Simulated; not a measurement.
# Molecular dynamics of Cl4H2Si

Input file:

```yaml
crystal:
  periodic: [false, false, false]
  atoms:
    - { symbol: Si, position_ang: [-0.315293, -1.0e-06, -0.039237] }
    - { symbol: H, position_ang: [0.100307, 5.0e-06, 1.609708] }
    - { symbol: Cl, position_ang: [1.784644, -3.0e-06, -0.21007] }
    - { symbol: Cl, position_ang: [-0.785075, 1.773884, -0.970223] }
    - { symbol: Cl, position_ang: [-0.785076, -1.773884, -0.970228] }
    - { symbol: Cl, position_ang: [-2.410275, -4.0e-06, 1.16647] }
    - { symbol: H, position_ang: [-0.847133, 3.0e-06, 1.73348] }
basis:
  gaussian: { orbitals: def2-SVP }
hamiltonian:
  xc: pbe
  dispersion: d4
md:
  timestep: 0.5
  n_steps: 200
  ensemble: nve
  temperature: 300.0
  initial_velocities: maxwell_boltzmann
  seed: 3548
```

Command:

```bash
$ dft run input.yaml --threads 2 --pin off --max-ram 3072MiB --backend cpu --events-out ev --progress --plain --runs-dir out
```

It starts at the highest image of a converged band, a first-order saddle point between two minima.

Output, in part (step lines, the closing report, with atoms numbered from 0):

```
md step     0: t =     0.00 fs  T =   300.0 K  F+E_penalty+E_count = -57960.66720973 eV  E_kin = 0.193890 eV  conserved = -57960.47331973 eV  (24 SCF iters)
md step     1: t =     0.50 fs  T =   300.0 K  F+E_penalty+E_count = -57960.66722043 eV  E_kin = 0.193898 eV  conserved = -57960.47332252 eV  (27 SCF iters)
md step     2: t =     1.00 fs  T =   299.1 K  F+E_penalty+E_count = -57960.66664609 eV  E_kin = 0.193324 eV  conserved = -57960.47332222 eV  (28 SCF iters)
md step     3: t =     1.50 fs  T =   297.4 K  F+E_penalty+E_count = -57960.66550806 eV  E_kin = 0.192189 eV  conserved = -57960.47331884 eV  (28 SCF iters)
md step     4: t =     2.00 fs  T =   294.9 K  F+E_penalty+E_count = -57960.66388375 eV  E_kin = 0.190572 eV  conserved = -57960.47331142 eV  (28 SCF iters)
md step     5: t =     2.50 fs  T =   291.8 K  F+E_penalty+E_count = -57960.66191429 eV  E_kin = 0.188614 eV  conserved = -57960.47330006 eV  (28 SCF iters)
md step     6: t =     3.00 fs  T =   288.6 K  F+E_penalty+E_count = -57960.65980184 eV  E_kin = 0.186517 eV  conserved = -57960.47328515 eV  (28 SCF iters)
md step     7: t =     3.50 fs  T =   285.5 K  F+E_penalty+E_count = -57960.65779772 eV  E_kin = 0.184529 eV  conserved = -57960.47326895 eV  (27 SCF iters)
[... lines left out ...]
Total energy: -57961.88237392 eV, -2130.0598892666 hartree
Atom 0 at    -0.691741    -0.007703    -0.397945 Å, force     3.082536    -0.651665    -1.019567 eV/Å
Atom 1 at     2.857975     1.518200     6.384921 Å, force    -0.232109    -0.031072    -0.016510 eV/Å
Atom 2 at     1.277528    -0.052685     0.598811 Å, force    -0.692496     0.001363    -1.562421 eV/Å
Atom 3 at    -0.883429     1.835656    -1.405658 Å, force    -0.079246    -1.237543     0.239988 eV/Å
Atom 4 at    -0.919095    -1.873636    -1.511861 Å, force     0.005662     1.931370     0.811912 eV/Å
Atom 5 at    -1.577730     0.007577     1.349347 Å, force    -2.316361    -0.043414     1.530518 eV/Å
Atom 6 at     3.611202     1.618286     6.435983 Å, force     0.232014     0.030960     0.016080 eV/Å
Dipole moment:    -0.286609     0.056877    -0.085615 e Å
```

The steps, from the saved trajectory:

```
time (fs)  T (K)  potential energy less start (eV)  conserved less start (meV/atom)
      0.0    300                             0.000                             0.00
      3.0    289                             0.007                             0.00
      6.0    285                             0.010                             0.01
      9.0    331                            -0.020                             0.02
     12.0    448                            -0.096                             0.01
     15.0    633                            -0.215                             0.01
     18.0    852                            -0.357                             0.00
     21.0   1079                            -0.503                            -0.01
     24.0   1301                            -0.647                             0.00
     27.0   1506                            -0.780                             0.00
     30.0   1684                            -0.894                            -0.01
     33.0   1814                            -0.979                            -0.02
     36.0   1885                            -1.025                            -0.01
     39.0   1902                            -1.035                             0.00
     42.0   1892                            -1.029                             0.01
     45.0   1917                            -1.045                             0.01
     48.0   2036                            -1.122                             0.01
     51.0   2263                            -1.269                             0.01
     54.0   2539                            -1.447                            -0.01
     57.0   2742                            -1.579                            -0.03
     60.0   2801                            -1.617                            -0.03
     63.0   2723                            -1.566                            -0.01
     66.0   2596                            -1.484                             0.01
     69.0   2533                            -1.443                             0.01
     72.0   2564                            -1.463                             0.00
     75.0   2650                            -1.519                            -0.01
     78.0   2726                            -1.568                            -0.01
     81.0   2751                            -1.584                            -0.01
     84.0   2730                            -1.570                            -0.01
     87.0   2667                            -1.530                            -0.01
     90.0   2574                            -1.470                             0.00
     93.0   2465                            -1.399                             0.00
     96.0   2338                            -1.317                             0.00
     99.0   2216                            -1.238                             0.00
```

The run went to its last step. The conserved energy stayed within 0.035 meV per atom of its start (net change 0.0053 meV per atom), so the integration is sound. The system heated up, since it started high on the potential surface and ran downhill. A run of 0.1 ps of so small a system gives no equilibrium averages. The orbitals stay closed-shell, which can raise the energy where a bond breaks towards radicals; this wasn't checked here.

The step under study would form Si1–Cl6, H2–H7 and break Si1–H2, Cl6–H7. These pairs go: Si1–Cl6 2.42 → 1.96 Å, H2–H7 0.96 → 0.76 Å, Si1–H2 1.70 → 7.81 Å, Cl6–H7 1.66 → 7.44 Å. In the last frame they stand as after the step (other bonds may differ from the relaxed reactants and products). It ends as Cl4Si + H2. Pairs count as bonded within 1.25 times the sum of covalent radii (0.12 Å more for H–H).

Last frame:

```xyz
7
Properties=species:S:1:pos:R:3
Si -0.692 -0.008 -0.398
H 2.858 1.518 6.385
Cl 1.278 -0.053 0.599
Cl -0.883 1.836 -1.406
Cl -0.919 -1.874 -1.512
Cl -1.578 0.008 1.349
H 3.611 1.618 6.436
```

Time of the run: 4.3 min on 2 threads of Intel(R) Xeon(R) Platinum 8488C (Sapphire Rapids), with other jobs on the host, peak memory 0.17 GiB.
